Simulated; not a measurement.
Reaction (redistribution): `[GeH3][CH]1BOB1` + `BC(C)F` → `B[CH](F)[GeH3]` + `CC1BOB1`

Calculated with an electronic-structure code (gas phase, PBE0-D4/def2-TZVP geometries, no zero-point term in ΔE). CCSD(T)/CBS adds triple-zeta CCSD(T) − MP2 to the extrapolated MP2 energy (def2 sets, frozen cores). DFT in def2-TZVPP. B3LYP here is the variant with VWN-RPA as its local correlation; programs differ in this. For Ge outer-core shells are correlated without core-valence functions, which leaves a few kJ/mol of doubt a bond. Scalar relativity is left out up to krypton.

(1) Is it downhill or uphill in electronic energy at CCSD(T)/CBS, and by how much? (An estimate is asked.)

(2) What do these levels give: PBE-D4, r2SCAN-D4, PBE0-D4, B3LYP-D4, ωB97X-V, ωB97M-V, B2PLYP, HF/def2-TZVPP, MP2/def2-TZVPP, CCSD(T)/def2-TZVPP, HF/def2-QZVPP, MP2/def2-QZVPP? (An estimate is asked.)

Largest T1 diagnostic among the species: 0.014.

Results:

(1) The calculation gave: Uphill: ΔE = +35.0 kJ/mol.

(2) Computed: PBE-D4 16.3, r2SCAN-D4 25.2, PBE0-D4 25.2, B3LYP-D4 27.8, ωB97X-V 33.6, ωB97M-V 29.4, B2PLYP 31.8, HF/def2-TZVPP 53.5, MP2/def2-TZVPP 37.7, CCSD(T)/def2-TZVPP 35.3, HF/def2-QZVPP 53.4, MP2/def2-QZVPP 37.5 kJ/mol.

From PBE to PBE0 (25 % exact exchange), in def2-TZVPP and without D4, ΔE moves by +8.9 kJ/mol. In def2-TZVPP, CCSD(T) changes the Hartree–Fock value by −18.3 kJ/mol (the triples alone add −2.9 kJ/mol) and MP2 changes it by −15.8 kJ/mol.

Wall-clock times of runs on species here (10 to 11 atoms): PBE-D4/def2-TZVPP single point (4 runs), 1.6 to 3.6 s each; r2SCAN-D4/def2-TZVPP single point (4 runs), 2.5 to 5.5 s each; MP2/def2-QZVPP single point (4 runs), 16 to 32 s each; PBE0-D4/def2-TZVP vibrational analysis (3 runs), 98 s to 3 min each. They ran on 2 to 4 threads of various Arm Neoverse and Intel Xeon processors. The hosts were shared, so the times are rough. The program was a development build.
